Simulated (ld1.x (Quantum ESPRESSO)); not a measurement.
Plane-wave convergence, TM potential for chromium (Cr)

```
Element                 : chromium (Cr)
Generator               : ld1.x (Quantum ESPRESSO) 7.5
Type                    : norm-conserving Troullier–Martins (Kleinman–Bylander form)
Functional              : LDA (PZ)
Relativity              : scalar-relativistic
Frozen core             : [Ne]
Valence charge          : 14
Reference configuration : 3s2 3p6 3d5 4s0 4p1
Partial waves           : 3p (bound): rc 1.10 bohr; 3d (bound): rc 2.05 bohr; 3s (bound): rc 1.05 bohr
Local potential         : the s channel
Core correction         : none
```

Occupied shells without a wave of their own: 4p. They enter only through the test configuration that unscreens the potential.

The pseudo-atom Hamiltonian at the reference potential is diagonalised in spherical Bessel functions j_l(qr) that vanish at 20 bohr, with q² up to the cutoff. All-electron valence levels (Ry): 3p -3.4368, 4p -0.1357, 3d -0.3298, 3s -5.5094, 4s -0.3789.

Problem. How do the lowest levels (Ry) of each channel move with the cutoff, and are there ghosts?

Solution.

| cutoff (Ry) | p #1 | p #2 | d #1 | d #2 | s #1 | s #2 | f #1 | f #2 | Σ f·Δε (mRy) |
| --- | --- | --- | --- | --- | --- | --- | --- | --- | --- |
| 8 | -1.6062 | -0.0710 | 0.0150 | 0.0945 | -4.9530 | -0.3322 | 0.0844 | 0.2004 | 13886.2 |
| 21 | -3.0651 | -0.1200 | -0.0009 | 0.0664 | -5.1254 | -0.3601 | 0.0844 | 0.2004 | 4659.7 |
| 45 | -3.4316 | -0.1361 | -0.3067 | 0.0257 | -5.4410 | -0.3795 | 0.0844 | 0.2004 | 284.2 |
| 80 | -3.4354 | -0.1364 | -0.3296 | 0.0254 | -5.4928 | -0.3849 | 0.0844 | 0.2004 | 43.2 |
| 140 | -3.4368 | -0.1365 | -0.3298 | 0.0254 | -5.5082 | -0.3857 | 0.0844 | 0.2004 | 2.7 |
| 260 | -3.4369 | -0.1365 | -0.3298 | 0.0254 | -5.5094 | -0.3858 | 0.0844 | 0.2004 | 0.1 |
| 400 | -3.4369 | -0.1365 | -0.3298 | 0.0254 | -5.5094 | -0.3858 | 0.0844 | 0.2004 | 0.0 |

Result: no extra level below or beside the all-electron valence levels (p, d, s, f tested); 10 mRy is reached at 120 Ry and 1 mRy at 200 Ry.

Cost: the run behind this took 1.4 s of wall time on one thread (processor not recorded).
